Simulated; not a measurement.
Values are calculated unless marked as measured or tabulated.
Species: Fl. Configuration: [Rn] 5f14 6d10 7s2 7p2 (a chosen configuration; the ground configuration is not known).

Code: a radial shooting solver on a logarithmic mesh with Libxc functionals. Model: scalar-relativistic Kohn-Sham, PBEsol, spin-polarised, spherical densities, point nucleus; open shells are filled with parallel spins first (spin-orbit coupling, left out, can overturn this in heavy ions).

Energy parts (eV):
part                       energy
total                 -1344914.94
kinetic                1855769.98
electron-nucleus      -3655590.68
Hartree                 473915.21
exchange-correlation    -19009.46

Orbitals (lengths in bohr, moments of r in powers of bohr; <r^-3> diverges for s and p1/2):
| orbital | occ. | eigenvalue (eV) | <r^-3> | <r^2> | <r> |
|---|---|---|---|---|---|
| 1s up | 1 | -203850.4 | - | 0.0001292 | 0.009357 |
| 1s down | 1 | -203850.4 | - | 0.0001292 | 0.009357 |
| 2s up | 1 | -41913.04 | - | 0.001878 | 0.03943 |
| 2s down | 1 | -41913.03 | - | 0.001878 | 0.03943 |
| 2p up | 3 | -30717.53 | 127200 | 0.002036 | 0.04060 |
| 2p down | 3 | -30717.52 | 127200 | 0.002036 | 0.04060 |
| 3s up | 1 | -11273.94 | - | 0.01233 | 0.1035 |
| 3s down | 1 | -11273.93 | - | 0.01233 | 0.1035 |
| 3p up | 3 | -8303.799 | 33750 | 0.01527 | 0.1145 |
| 3p down | 3 | -8303.794 | 33750 | 0.01527 | 0.1145 |
| 3d up | 5 | -6636.930 | 2865 | 0.01310 | 0.1060 |
| 3d down | 5 | -6636.925 | 2865 | 0.01310 | 0.1060 |
| 4s up | 1 | -3250.677 | - | 0.05513 | 0.2209 |
| 4s down | 1 | -3250.670 | - | 0.05513 | 0.2209 |
| 4p up | 3 | -2294.064 | 9878 | 0.07164 | 0.2512 |
| 4p down | 3 | -2294.057 | 9878 | 0.07164 | 0.2512 |
| 4d up | 5 | -1660.628 | 792.4 | 0.07738 | 0.2596 |
| 4d down | 5 | -1660.621 | 792.4 | 0.07738 | 0.2596 |
| 4f up | 7 | -1081.337 | 186.0 | 0.06960 | 0.2459 |
| 4f down | 7 | -1081.330 | 186.0 | 0.06960 | 0.2459 |
| 5s up | 1 | -860.8076 | - | 0.2112 | 0.4346 |
| 5s down | 1 | -860.7943 | - | 0.2112 | 0.4346 |
| 5p up | 3 | -541.7239 | 2866 | 0.2899 | 0.5084 |
| 5p down | 3 | -541.7113 | 2866 | 0.2899 | 0.5084 |
| 5d up | 5 | -309.4123 | 204.2 | 0.3704 | 0.5721 |
| 5d down | 5 | -309.3955 | 204.2 | 0.3704 | 0.5721 |
| 5f up | 7 | -98.0547 | 35.82 | 0.5245 | 0.6729 |
| 5f down | 7 | -98.0318 | 35.82 | 0.5245 | 0.6729 |
| 6s up | 1 | -164.8933 | - | 0.8562 | 0.8771 |
| 6s down | 1 | -164.8584 | - | 0.8563 | 0.8771 |
| 6p up | 3 | -77.3135 | 600.3 | 1.368 | 1.106 |
| 6p down | 3 | -77.2887 | 600.4 | 1.366 | 1.105 |
| 6d up | 5 | -17.0685 | 25.95 | 2.784 | 1.554 |
| 6d down | 5 | -16.8513 | 26.40 | 2.718 | 1.538 |
| 7s up | 1 | -16.0587 | - | 5.271 | 2.163 |
| 7s down | 1 | -15.3531 | - | 5.111 | 2.130 |
| 7p up | 2 | -3.6471 | 40.75 | 14.47 | 3.539 |
| 7p down | 0 | -2.3977 | 42.43 | 14.61 | 3.543 |

The highest occupied level is 7p up at -3.647 eV. Summed over all electrons, <r^2> = 92.51 bohr^2, which gives a Langevin (diamagnetic) susceptibility term of -73.3 x 10^-6 cm^3/mol.

Time and hardware: the calculation behind this took 0.46 s of wall time on one thread (processor not recorded).
